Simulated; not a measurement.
Dispersion coefficients C6 (hartree bohr^6) between ground-configuration atoms and ions, from the Casimir-Polder integral (3/pi) of alpha_A(iw) alpha_B(iw). All-electron calculation, scalar-relativistic Kohn-Sham, LB94 model potential, spin-polarised, spherical densities, finite nucleus; open shells are filled with parallel spins first (spin-orbit coupling, left out, can overturn this in heavy ions); Fermi nuclear charge, rms radius of each element as measured or else 0.836 A^(1/3) + 0.57 fm. Program: a radial shooting solver on a logarithmic mesh with Libxc functionals. Response by self-consistent Sternheimer equations with the Hartree and adiabatic LDA kernel, the relativistic mass of each level held fixed and spin-orbit coupling left out. For heavy and open-shell atoms this level of theory can miss by tens of per cent.

C6       Xe    Br+     Cm     Pt    As+    S3+     Sn   Ni3+    Sc+    Ne+
Xe    284.1
Br+   144.9  74.70
Cm    570.2  280.3   1320
Pt    282.4  143.1  585.1  283.2
As+   161.0  81.92  324.9  160.2  91.30
S3+   61.46  31.68  118.9  60.70  34.76  13.43
Sn    367.5  182.5  813.3  372.9  209.2  77.44  508.9
Ni3+  28.19  15.15  49.30  27.93  15.83  6.395  32.79  3.954
Sc+   252.8  123.5  600.3  261.0  144.2  52.39  366.8  21.27  274.3
Ne+   22.13  11.86  38.83  21.87  12.42  5.011  25.82  2.997  16.78  2.290

Static polarisabilities (bohr^3): Xe ([Xe]) 27.03, Br+ ([Ar] 3d10 4s2 4p4) 12.18, Cm ([Rn] 5f7 6d1 7s2) 93.92, Pt ([Xe] 4f14 5d9 6s1) 30.89, As+ ([Ar] 3d10 4s2 4p2) 15.55, S3+ ([Ne] 3s2 3p1) 5.163, Sn ([Kr] 4d10 5s2 5p2) 49.97, Ni3+ ([Ar] 3d7) 1.661, Sc+ ([Ar] 3d1 4s1) 45.54, Ne+ ([He] 2s2 2p5) 1.324. The combination rule 2 Ca Cb / ((alpha_b/alpha_a) Ca + (alpha_a/alpha_b) Cb) gives 144.5 for Xe-Br+, against 144.9 from the integral.

Cost: 10 timed runs behind this needed 0.34 to 5.2 s of wall time each (median 1 s), on one thread (processor not recorded).
